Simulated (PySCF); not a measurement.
C3H11AlO, triplet, at a GFN2-xTB geometry (such geometries of metal compounds can be far from the true shape) (a higher spin typed on purpose: for a closed-shell molecule this is an excited state).

The PySCF input:
```python
from pyscf import gto, scf

mol = gto.Mole()
mol.atom = '''
    Al    0.05814872   -0.68859355   -0.14483192
    C     1.27096724    0.87804515   -1.06486518
    H     2.33077306    0.74748280   -0.89608547
    H     0.94765779    1.85868433   -0.73040790
    H     1.03254394    0.73804567   -2.11170529
    C     1.49979497   -0.21781381    1.47134474
    H     1.71703495    0.80833994    1.76291565
    H     2.42058536   -0.72152990    1.19138237
    H     1.04116652   -0.75212693    2.30360716
    C    -1.49003158   -0.30049849   -1.49662563
    H    -1.75923201    0.74068993   -1.72039361
    H    -2.41121023   -0.80993780   -1.18749397
    H    -1.20168616   -0.75521844   -2.44918483
    O    -1.19980081    0.40647946    1.19325913
    H    -1.97186072    0.75902959    0.74104843
    H    -0.98768307    0.92802433    1.97393601
'''
mol.basis = 'sto-3g'
mol.spin = 2
mol.verbose = 4
mol.build()

mf = scf.UHF(mol)
mf.kernel()
```

### Question
Give the Mulliken (on the basis functions themselves) charges in atom order at the level HF/STO-3G (PySCF).

### Answer
Al1 0.68, C2 -0.27, H3 0.05, H4 0.05, H5 0.06, C6 -0.29, H7 0.02, H8 0.03, H9 0.02, C10 -0.41, H11 -0.02, H12 -0.02, H13 -0.01, O14 -0.38, H15 0.25, H16 0.24

### Question
What total energy does HF/STO-3G give?

### Answer
-431.2950 Eh

### Question
What nuclear repulsion energy does HF/STO-3G give?

### Answer
231.4619 Eh

### Question
Estimate the number of basis functions that HF/STO-3G returns for this input.

### Answer
40

These values belong to the state on which the SCF converged, which isn't shown to be the lowest.
